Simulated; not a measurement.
Values are calculated unless marked as measured or tabulated.
Species: the strontium ion Sr+. Configuration: [Kr] 5s1 (the NIST ground configuration). Code: a radial shooting solver on a logarithmic mesh with Libxc functionals. Model: scalar-relativistic Kohn-Sham, exchange-only LDA, spin-polarised, spherical densities, finite nucleus; open shells are filled with parallel spins first (spin-orbit coupling, left out, can overturn this in heavy ions); Fermi nuclear charge, rms radius 4.224 fm.

X-ray form factor f0, the Fourier transform of the density (f0(0) = 37):

| sin(theta)/lambda (1/angstrom) | f0 (electrons) |
|---|---|
| 0.05 | 36.240 |
| 0.1 | 34.415 |
| 0.15 | 32.229 |
| 0.2 | 30.004 |
| 0.25 | 27.852 |
| 0.3 | 25.856 |
| 0.4 | 22.500 |
| 0.5 | 19.868 |
| 0.6 | 17.653 |
| 0.8 | 13.839 |
| 1 | 10.798 |
| 1.25 | 8.238 |
| 1.5 | 6.771 |
| 2 | 5.310 |

The calculation behind this took 5.1 s on one thread (processor not recorded).
